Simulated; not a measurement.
B3LYP has the VWN-RPA correlation part, as in Gaussian. 

Cartesian coordinates (Å):
```xyz
21

Si     0.5308    -0.0247    -0.0571
Si     0.3636    -2.3423    -1.7376
Si    -1.4801    -0.1874    -2.0952
Si    -1.6596    -1.8532     0.2208
O      1.3161    -1.2605    -0.8853
O     -0.4046     0.7509    -1.2208
O     -0.5712    -0.8066     0.9416
O     -2.4436    -0.9491    -0.9540
O     -0.7236    -2.9615    -0.6215
O     -0.5547    -1.4057    -2.7823
H      1.1379    -3.3789    -2.4235
H     -2.2482     0.5768    -3.0803
H     -2.5782    -2.4818     1.1721
C      1.6649     1.1243     0.8409
C      0.9286     2.3340     1.3463
C      0.5980     2.5537     2.6216
H      2.4676     1.4043     0.1365
H      2.1297     0.5586     1.6652
H      0.6173     3.0543     0.5809
H      0.8744     1.8520     3.4152
H      0.0350     3.4427     2.9169
```
Charge 0, multiplicity 1.

### Question
Estimate the dipole moment, HOMO–LUMO gap, LUMO, HOMO and total energy that B3LYP-D3(BJ)/def2-SVP run with an electronic-structure code returns for this input.

### Answer

```yaml
dipole_moment: 0.86 D
HOMO–LUMO gap: 7.11 eV
LUMO: -0.06 eV
HOMO: -7.17 eV
total_energy: -1728.3137 Ha
```
